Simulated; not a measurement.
Isolated molecules relaxed with PBE0-D4/def2-TZVP; ΔE leaves out vibrations. CBS: MP2 limit from def2 TZ/QZ plus the TZ coupled-cluster correction, frozen cores. Close contacts that the SMILES don't draw, and that count in the energies: H···Si 1.61 Å in `[SiH3]C1(Cl)[SiH2][SiH2]1`.

`C[Si]1(Cl)[SiH2][SiH2]1` → `[SiH3]C1(Cl)[SiH2][SiH2]1`  (isomerisation)

```
                    species  CCSD(T)/CBS(def2) energy (Eh)
  `C[Si]1(Cl)[SiH2][SiH2]1`                    -1369.29852
`[SiH3]C1(Cl)[SiH2][SiH2]1`                    -1369.21325
```

(1) Work out ΔE.

Largest T1 diagnostic among the species: 0.015.

## Answers

(1) ΔE = (-1369.21325) − (-1369.29852) = 0.08527 Eh = +223.9 kJ/mol.

From PBE to PBE0 (25 % exact exchange), in def2-TZVPP and without D4, ΔE moves by +5.6 kJ/mol. The D4 term adds −11.3 kJ/mol with B3LYP and −5.3 kJ/mol with PBE0; it sums over pairs of atoms, weighted by their polarisabilities, and B3LYP, whose exchange is more repulsive, gets the larger term. In def2-TZVPP, CCSD(T) changes the Hartree–Fock value by −19.2 kJ/mol (the triples alone add −3.1 kJ/mol) and MP2 changes it by −20.4 kJ/mol.

B3LYP here is the variant with VWN-RPA as its local correlation; programs differ in this.

Wall-clock times of runs on species here (12 atoms): PBE0-D4/def2-TZVPP single point (2 runs), 2.2 to 4.3 s each; PBE0-D4/def2-TZVP relaxation (2 runs), 12 to 54 s each; CCSD(T)/def2-TZVPP single point (2 runs), 78 s to 3.1 min each. They ran on 4 threads of AMD EPYC 9R45 or Arm Neoverse V2. The hosts were shared, so the times are rough. The program was a development build.
